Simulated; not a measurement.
`C=CC(=[Se])[SeH]` + `O[SiH2]F` → `O[SiH](F)[SeH]` + `C=CC=[Se]`  (formal exchange of groups at the Se–C bond)

Isolated molecules relaxed with PBE0-D4/def2-TZVP; ΔE leaves out vibrations. CCSD(T)/CBS adds triple-zeta CCSD(T) − MP2 to the extrapolated MP2 energy (def2 sets, frozen cores). DFT in def2-TZVPP. B3LYP here is the variant with VWN-RPA as its local correlation; programs differ in this. HSE06 is defined as in plane-wave codes. For Se outer-core shells are correlated without core-valence functions, which leaves a few kJ/mol of doubt a bond. Scalar relativity is left out up to krypton. Each species was taken in one conformer, which may not be the lowest.

Is it downhill or uphill in electronic energy at CCSD(T)/CBS, and by how much? (An estimate is asked.)

The program gave: Downhill: ΔE = -0.90 eV.

What do these levels give: LDA (SPW92), r2SCANh-D4, r2SCAN0-D4, CAM-B3LYP-D4, PBE-QIDH, revPBE, B3LYP, HSE06, CAM-B3LYP, CCSD/def2-TZVPP, SCS-MP2/def2-QZVPP, MP2/CBS(def2)? (Best estimate.)

The program gave: LDA (SPW92) -0.77, r2SCANh-D4 -0.87, r2SCAN0-D4 -0.91, CAM-B3LYP-D4 -0.89, PBE-QIDH -0.87, revPBE -0.84, B3LYP -0.87, HSE06 -0.89, CAM-B3LYP -0.91, CCSD/def2-TZVPP -0.90, SCS-MP2/def2-QZVPP -0.81, MP2/CBS(def2) -0.80 eV.

What do rigid-rotor, harmonic-oscillator terms from PBE0-D4/def2-TZVP frequencies (298.15 K, 1 bar) make of the CCSD(T)/CBS value? (Best estimate.)

Computed: ΔZPE = +0.06 eV, ΔH = -0.83 eV, ΔS = 5 J/(mol·K), ΔG = -0.85 eV. Modes under 50 cm⁻¹ make the entropy rough.

Largest T1 diagnostic among the species: 0.018.

Leaving LDA and LC-ωPBE aside and taking each functional with its dispersion term where it has one, the values, not all of them listed here, spread over 0.18 eV, from ωB97M-V to BLYP-D4. LDA lies +0.05 eV from PBE without D4. From BLYP to BHLYP (50 % exact exchange), in def2-TZVPP and without D4, ΔE moves by −0.14 eV. In def2-TZVPP, CCSD(T) changes the Hartree–Fock value by +0.19 eV (the triples alone add +0.05 eV) and MP2 changes it by +0.29 eV.

Wall times of runs on species here (6 to 9 atoms): BLYP-D4/def2-TZVPP single point (4 runs), 1.2 to 2.7 s each; LC-wPBE/def2-TZVPP single point (3 runs), 1.8 to 4 s each; r2SCANh-D4/def2-TZVPP single point (4 runs), 3 to 7 s each; B97M-V/def2-TZVPP single point (4 runs), 4.3 to 10 s each; MP2/def2-QZVPP single point (4 runs), 7.5 to 48 s each; PBE0-D4/def2-TZVP vibrational analysis (4 runs), 38 s to 3.8 min each. They ran on 2 to 4 threads of Intel Xeon 6975P-C or Intel Xeon Platinum 8259CL (where recorded). Some hosts were shared with other jobs. The program was a development build.
